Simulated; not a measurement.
Consider the formal exchange of groups at the Al–Si bond: `C[SiH2][Al]1[CH2][SiH2]1` + `FCSS` → `[F][Al]1[CH2][SiH2]1` + `C[SiH2]CSS`.

Computed with an electronic-structure code on PBE0-D4/def2-TZVP structures; ΔE is electronic, products minus reactants. CCSD(T)/CBS is the MP2 limit (def2-TZVPP, def2-QZVPP) plus CCSD(T) − MP2 in def2-TZVPP, frozen cores. Functionals use def2-TZVPP. B3LYP here is the variant with VWN-RPA as its local correlation; programs differ in this. Each species was taken in one conformer, which may not be the lowest.

```json
{"species": "`C[SiH2][Al]1[CH2][SiH2]1`", "B3LYP energy (Eh)": "-903.12580"}
{"species": "`FCSS`", "B3LYP energy (Eh)": "-936.25589"}
{"species": "`[F][Al]1[CH2][SiH2]1`", "B3LYP energy (Eh)": "-672.42357"}
{"species": "`C[SiH2]CSS`", "B3LYP energy (Eh)": "-1167.04585"}
```

Q: Work out ΔE.

A: ΔE = (-672.42357) + (-1167.04585) − (-903.12580) − (-936.25589) = -0.08773 Eh = -55.1 kcal/mol. CCSD(T)/CBS gives -59.9 kcal/mol.

Largest T1 diagnostic among the species: 0.014.

In def2-TZVPP, CCSD(T) changes the Hartree–Fock value by −1.5 kcal/mol (the triples alone add +0.2 kcal/mol) and MP2 changes it by −6.4 kcal/mol. The D4 term adds −2.2 kcal/mol with B3LYP and −1.2 kcal/mol with PBE0; it sums over pairs of atoms, weighted by their polarisabilities, and B3LYP, whose exchange is more repulsive, gets the larger term. From PBE to PBE0 (25 % exact exchange), in def2-TZVPP and without D4, ΔE moves by −2.0 kcal/mol.

Wall-clock times of runs on species here (7 to 14 atoms): PBE0-D4/def2-TZVPP single point (4 runs), 1.6 to 7 s each; CCSD(T)/def2-TZVPP single point (4 runs), 18 s to 15 min each. They ran on 2 to 4 threads of various Arm Neoverse and Intel Xeon processors. The hosts were shared, and the program was a development build.
